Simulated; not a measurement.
Cf III, configuration [Rn] 5f8.5 6d1.5 (fractional occupations, a model configuration).

Method: Dirac Kohn-Sham, PBE, spin-unpolarised, spherical densities, finite nucleus; open shells fill j = l - 1/2 first; Fermi nuclear charge, rms radius 5.84 fm (estimated from 0.836 A^(1/3) + 0.57 fm); computed with a radial shooting solver on a logarithmic mesh with Libxc functionals.

Energy parts (hartree):
part                       energy
total                 -33074.6507
kinetic                41981.2570
electron-nucleus      -86671.9582
Hartree                12154.5654
exchange-correlation    -538.5150

Orbitals (lengths in bohr, moments of r in powers of bohr; <r^-3> diverges for s and p1/2):
orbital  occ.  eigenvalue (hartree)   <1/r>       <r^4>  <r^-3>  small-component weight
1s1/2       2             -4965.853   137.7   1.392e-07       -                1.48e-01
2s1/2       2             -951.0604   35.37  0.00001824       -                3.53e-02
2p1/2       2             -920.4385   35.41  0.00001018       -                3.55e-02
2p3/2       4             -726.9270   24.53  0.00002157   44570                2.92e-02
3s1/2       2             -245.4225   12.77   0.0006474       -                1.22e-02
3p1/2       2             -231.1403   12.70   0.0005409       -                1.22e-02
3p3/2       4             -185.8192   9.808   0.0009325   11370                1.03e-02
3d3/2       4             -163.2093   9.713   0.0005801    2036                1.02e-02
3d5/2       6             -154.3673   9.171   0.0006750    1506                9.79e-03
4s1/2       2             -65.32924   5.481     0.01272       -                4.55e-03
4p1/2       2             -58.70502   5.376     0.01271       -                4.45e-03
4p3/2       4             -46.51600   4.387     0.02064    3108                3.73e-03
4d3/2       4             -36.00429   4.213     0.02086   529.7                3.52e-03
4d5/2       6             -33.81632   4.022     0.02373   380.3                3.35e-03
4f5/2       6             -19.97003   3.778     0.02273   97.60                3.01e-03
4f7/2       8             -19.37037   3.707     0.02417   90.53                2.94e-03
5s1/2       2             -15.46944   2.478      0.2118       -                1.55e-03
5p1/2       2             -12.76385   2.368      0.2461       -                1.45e-03
5p3/2       4              -9.66363   1.992      0.4036   786.5                1.19e-03
5d3/2       4              -5.68630   1.775      0.6309   114.4                9.78e-04
5d5/2       6              -5.22335   1.700      0.7293   80.68                9.20e-04
5f5/2       6              -0.91533   1.199       4.556   11.07                4.92e-04
5f7/2     2.5              -0.85072   1.165       5.251   9.967                4.68e-04
6s1/2       2              -2.76115   1.045       4.946       -                3.86e-04
6p1/2       2              -1.94594  0.9314       7.787       -                3.12e-04
6p3/2       4              -1.43711  0.7703       14.95   121.1                2.25e-04
6d3/2     1.5              -0.57426  0.5194       79.61   8.695                1.00e-04
6d5/2       0              -0.54026  0.4917       96.78   5.825                8.97e-05

The highest occupied level is 6d3/2 at -15.626 eV. The density falls to 0.001 e/bohr^3 at r = 3.92 bohr. The electron density at the nucleus is 1.028e+07 e/bohr^3.

Cost: the calculation behind this took 0.2 s on one thread (processor not recorded).
